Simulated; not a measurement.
Values are calculated unless marked as measured or tabulated.
Th4+, 86 electrons, occupied as [Rn]. Code: a radial shooting solver on a logarithmic mesh with Libxc functionals. Model: Dirac Kohn-Sham, Slater X-alpha with alpha = 0.986, spin-unpolarised, spherical densities, finite nucleus; Fermi nuclear charge, rms radius 5.7848 fm.

Unscreened Slater integrals over Kohn-Sham orbitals (cm^-1). Large and small components are both included.

| integral | value |
|---|---|
| F0(6p3/2,6p3/2) | 109520 |
| F2(6p3/2,6p3/2) | 60484 |
| F0(6p3/2,6p1/2) | 114780 |
| G2(6p3/2,6p1/2) | 60324 |
| F0(6p3/2,6s1/2) | 118900 |
| G1(6p3/2,6s1/2) | 72588 |
| F0(6p3/2,5d5/2) | 132440 |
| F2(6p3/2,5d5/2) | 45453 |
| G1(6p3/2,5d5/2) | 13363 |
| G3(6p3/2,5d5/2) | 13000 |
| F0(6p1/2,6p1/2) | 121340 |
| F0(6p1/2,6s1/2) | 126600 |
| G1(6p1/2,6s1/2) | 87430 |
| F0(6p1/2,5d5/2) | 144390 |
| G3(6p1/2,5d5/2) | 19138 |
| F0(6s1/2,6s1/2) | 132900 |
| F0(6s1/2,5d5/2) | 155230 |
| G2(6s1/2,5d5/2) | 28529 |
| F0(5d5/2,5d5/2) | 214150 |
| F2(5d5/2,5d5/2) | 113680 |
| F4(5d5/2,5d5/2) | 77417 |

The calculation behind this took 0.18 s of wall time on one thread (processor not recorded).
